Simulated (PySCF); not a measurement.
# Trend along the halogens: MI molecules

MP2 with double-zeta basis sets in PySCF, for the lowest determinant that a PBE0 search found; no spin–orbit coupling. De refers to high-spin ground-configuration atoms.

```tsv
M	basis	reference, frozen orbitals	state (unpaired electrons)	Re (Å)	ωe (cm⁻¹)	De (eV)
F	def2-SVP	RHF, 5	singlet (closed shell)	1.952	623	2.44
Cl	def2-SVP	RHF, 9	singlet (closed shell)	2.367	385	1.79
Br	def2-SVP	RHF, 13	singlet (closed shell)	2.506	271	1.73
At	cc-pVDZ-PP	RHF, 8	singlet (closed shell)	2.807	187	1.46
```

The shortest bond is that of IF (1.952 Å), the longest that of AtI (2.807 Å). IF is bound most strongly (2.44 eV) and AtI least (1.46 eV).

The rows differ in basis set, which adds steps of its own.

Down a group the atoms grow and get heavier, so bonds lengthen and wavenumbers fall; this series shows no clear exception.

Correlated steps freeze the inner cores (5 to 13 orbitals); shallow outer-core shells are correlated. Correlated levels converge slowly with the basis: in double zeta they bind strong bonds too weakly, by up to about 1 eV, and carry superposition errors of some tenths. These are scalar-relativistic numbers at best; spin–orbit coupling would shift them, the dissociation energy most. Where the molecule has an RHF reference, its open-shell atoms are computed with UHF.
